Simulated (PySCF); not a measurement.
NICS in one family of compounds.

Probes without a nucleus sit at each ring's centroid and 1 Å off its mean plane on both sides; NICS is minus the shielding there, NICSzz its component along the normal. Level: GIAO PBE0/pcSseg-1 (PySCF, non-relativistic, gas phase) on the GFN2-xTB geometries, one conformer each. Atom numbers follow the mapped SMILES.

Question: Order these rings by mean NICS(1)zz, lowest (most negative) first (ppm).
A. ring C4–C5–C6–C7–C8 in `[CH3:1][S:2][CH:3]=[C:4]1[CH:5]=[CH:6][CH:7]=[CH:8]1`
B. ring C6–C7–C8–C9–C10 in `[O:1]=[S:2](=[O:3])([OH:4])[CH:5]=[C:6]1[CH:7]=[CH:8][CH:9]=[CH:10]1`
C. ring C4–C5–C6–C7–C8 in `[SiH3:1][O:2][CH:3]=[C:4]1[CH:5]=[CH:6][CH:7]=[CH:8]1`
D. ring C4–C5–C6–C7–C8 in `[H]/[N:1]=[CH:2]/[CH:3]=[C:4]1[CH:5]=[CH:6][CH:7]=[CH:8]1`
E. ring C7–C8–C9–C10–C11 in `[F:1][C:2]([F:3])([F:4])[CH2:5][CH:6]=[C:7]1[CH:8]=[CH:9][CH:10]=[CH:11]1`

Answer: C (-11.9), A (-5.7), E (-3.5), D (-1.4), B (5.3).

```tsv
SMILES	ring	NICS(0)	NICS(1)	NICS(1)zz	HOMA	rms pucker (Å)	ring atoms with four or more neighbours
[SiH3]OC=C1C=CC=C1	5-membered carbocycle; formal bonds 2 double, 3 single	-3.7	-6.2	-11.9	0.19	0.00	0
CSC=C1C=CC=C1	5-membered carbocycle; formal bonds 2 double, 3 single	-0.6	-4.2	-5.7	0.20	0.00	0
FC(F)(F)CC=C1C=CC=C1	5-membered carbocycle; formal bonds 2 double, 3 single	1.0	-3.4	-3.5	-0.04	0.00	0
[H]/N=C/C=C1C=CC=C1	5-membered carbocycle; formal bonds 2 double, 3 single	1.9	-2.6	-1.4	-0.02	0.00	0
O=S(=O)(O)C=C1C=CC=C1	5-membered carbocycle; formal bonds 2 double, 3 single	4.5	-0.7	5.3	-0.20	0.00	0
```

NICS(0) gives the same order. The isotropic NICS(1) gives the same order. Over the 5 rings with a HOMA value its correlation coefficient with NICS(1)zz is -0.91. HOMA uses Krygowski's 1993 parameters. NICS(1) and NICS(1)zz are means over the two faces.

Cost: 5 timed runs behind this (PBE0/pcSseg-1 NMR shielding; inputs of 15 to 18 atoms) took 23 to 93 s of wall time each (median 58 s), on one thread of Arm Neoverse N1 or Arm Neoverse V2. The hosts were shared with other jobs.
